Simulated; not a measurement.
Program: an electronic-structure code.

The input (input.yaml):

```yaml
crystal:
  periodic: [false, false, false]
  atoms:
    - { symbol: C, position_ang: [-1.094033, 1.79293, 0.677873] }
    - { symbol: S, position_ang: [0.696896, 1.597805, 1.045718] }
    - { symbol: Si, position_ang: [0.80756, -0.549153, 1.195324] }
    - { symbol: C, position_ang: [0.281536, -1.382417, -0.412321] }
    - { symbol: As, position_ang: [1.158628, -0.589867, -2.03145] }
    - { symbol: H, position_ang: [-1.356723, 1.339671, -0.289225] }
    - { symbol: H, position_ang: [-1.289982, 2.872494, 0.624524] }
    - { symbol: H, position_ang: [-1.716573, 1.359872, 1.474564] }
    - { symbol: H, position_ang: [-0.055569, -1.045007, 2.310699] }
    - { symbol: H, position_ang: [2.237644, -0.831957, 1.499422] }
    - { symbol: H, position_ang: [-0.813754, -1.361253, -0.515942] }
    - { symbol: H, position_ang: [0.584316, -2.442724, -0.369961] }
    - { symbol: H, position_ang: [0.216069, 0.609439, -2.140543] }
    - { symbol: H, position_ang: [-0.944033, 1.89293, 0.677873] }
basis:
  gaussian: { orbitals: def2-SVP }
hamiltonian:
  xc: b3lyp
  dispersion: d4
neb:
  order_check: false
  images: 9
  f_tol: 0.03
  max_iterations: 8
  initial_path: idpp
  max_displacement: 0.5
  optimiser: lbfgs
  final_atoms:
    - { symbol: C, position_ang: [-1.24633911, 1.82136657, 0.81030035] }
    - { symbol: S, position_ang: [0.58298112, 1.68317822, 0.95346524] }
    - { symbol: Si, position_ang: [0.78911994, -0.4599557, 1.0639722] }
    - { symbol: C, position_ang: [0.06568461, -1.29376181, -0.46370573] }
    - { symbol: As, position_ang: [0.41616451, -0.26906881, -2.15245328] }
    - { symbol: H, position_ang: [-1.60522769, 1.39359587, -0.13713626] }
    - { symbol: H, position_ang: [-1.48251734, 2.89405043, 0.82237661] }
    - { symbol: H, position_ang: [-1.75282996, 1.33865409, 1.65915269] }
    - { symbol: H, position_ang: [0.12445079, -0.99544436, 2.29133968] }
    - { symbol: H, position_ang: [2.25811038, -0.69050308, 1.14491634] }
    - { symbol: H, position_ang: [-1.02896636, -1.37216908, -0.36172508] }
    - { symbol: H, position_ang: [0.46224269, -2.31845258, -0.538313] }
    - { symbol: H, position_ang: [1.93955864, -0.25410869, -2.00373889] }
    - { symbol: H, position_ang: [0.46466777, -1.50658207, -3.05954985] }
```

Command:

```bash
$ dft run input.yaml --threads 2 --pin off --max-ram 3072MiB --backend cpu --events-out ev --progress --plain --runs-dir out
```

Q: What happens when this is run, and what is wrong with the input?

A: The last atom was typed 0.18 Å from the first. The program accepted the input, but its numbers aren't properties of this system. The run was cut off at its time limit.

```
WARN: NEB end point (image 0): max|allowed force component| = 1.661e3 eV/Å (the criterion of neb.relax_end_points is 1.000e-2). That is over neb.f_tol: it is no minimum, so the barrier can be far off. Relax it first
NEB end point (image 10): max|allowed force component| = 1.342e-2 eV/Å (the criterion of neb.relax_end_points is 1.000e-2)
NEB iter   1: max|band force component| = 4.368e1 eV/Å  barrier→ = 0.0000 eV  barrier← = 236.2792 eV  Δτ_max = 0.5000 Å  (492 SCF iters)
Error: SIGTERM received: run cancelled behind 232 evaluations of the mean field
```

Run time: a run of the B3LYP-D4/def2-SVP path search behind this (14 atoms in its input) was stopped at its time limit after 90 s of wall time on 2 threads of Arm Neoverse V2, with a peak memory of 0.42 GiB. The host was shared with other jobs. The program was a development build.
